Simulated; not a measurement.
Reactions of CH6AlGa (`[AlH2][CH2][GaH2]`).

Computed with an electronic-structure code on PBE0-D4/def2-TZVP structures; ΔE is electronic, products minus reactants. CBS: MP2 limit from def2 TZ/QZ plus the TZ coupled-cluster correction, frozen cores. This one scheme is used for every species. For As, Ga, Se outer-core shells are correlated without core-valence functions, which leaves a few kJ/mol of doubt a bond. Scalar relativity is left out up to krypton. One conformer a species, not always the lowest. Close contacts that the SMILES don't draw, and that count in the energies: H···Al 2.00 Å in `C[SiH]([AlH2])N[SiH3]`; Ga···S 2.62 Å in `S[CH2][GaH2]`.

Task: Order these by ΔE at CCSD(T)/CBS, lowest first. (Best estimate.)
A. `[AlH2][CH2][GaH2]` + `C[SiH](S)N[SiH3]` → `C[SiH]([AlH2])N[SiH3]` + `S[CH2][GaH2]`
B. `[AlH2][CH2][GaH2]` + `C[SeH]` → `C[Se][AlH2]` + `[CH3][GaH2]`
C. `[AlH2][CH2][GaH2]` + `BC(F)[SiH2]F` → `B[CH]([GaH2])[SiH2]F` + `F[CH2][AlH2]`
D. `[AlH2][CH2][GaH2]` + PH₃ → `[PH2][GaH2]` + `[CH3][AlH2]`
E. `[AlH2][CH2][GaH2]` + H₂O → `[OH][AlH2]` + `[CH3][GaH2]`
F. `[AlH2][CH2][GaH2]` + `CO[AsH2]` → `[GaH2][AsH2]` + `CO[CH2][AlH2]`

Result: E (-114.2 kJ/mol), B (-100.7 kJ/mol), D (-32.2 kJ/mol), C (-21.4 kJ/mol), F (+29.8 kJ/mol), A (+134.0 kJ/mol).

Largest T1 diagnostic: 0.014, for `[PH2][GaH2]`.

Wall times of runs on species here (3 to 15 atoms): PBE0-D4/def2-TZVP relaxation (18 runs), 0.8 to 92 s each on 2 to 4 threads, plus one NVIDIA H100 GPU for 2 of the runs; PBE0-D4/def2-TZVP vibrational analysis (15 runs), 0.8 s to 3.2 min each on 2 to 4 threads. They ran on various AMD EPYC, Arm Neoverse and Intel Xeon processors (where recorded). Some hosts and some GPUs were shared, and the program was a development build.
